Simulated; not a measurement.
System: NH3 + H (NH4 in total; charge 0, doublet), an ammonia molecule with a separate, unbonded hydrogen atom nearby, not the ammonium radical.
Geometry from a B3LYP-D3(BJ)/def2-TZVP optimisation:
```
N
H 1 1.0127
H 1 1.0127 2 108.29
H 1 1.0127 2 108.29 3 -117.21
H 3 2.3974 1 87.35 2 -58.60
```
Charge 0, spin multiplicity 2.

Basis-set convergence of Hartree-Fock and CCSD correlation energies (hartree) with the program. Correlated levels leave the core frozen unless marked. UHF or UKS for open shells. Spin-orbit coupling is left out. Non-relativistic.

```json
[
 {"basis": "def2-SVP", "functions": "34", "E(HF)": "-56.64496", "E(corr, CCSD)": "-0.20393"},
 {"basis": "def2-TZVPP", "functions": "87", "E(HF)": "-56.71690", "E(corr, CCSD)": "-0.24961"},
 {"basis": "def2-QZVPP", "functions": "177", "E(HF)": "-56.72021", "E(corr, CCSD)": "-0.26363"}
]
```

Extrapolating the two largest sets (X = 3 and 4) as X^-3: E(corr) = (64·(-0.26363) - 27·(-0.24961))/37 = -0.2739 Eh, an estimate of the basis-set limit. The largest set recovers 96.3 % of it, the smallest 74.5 %.
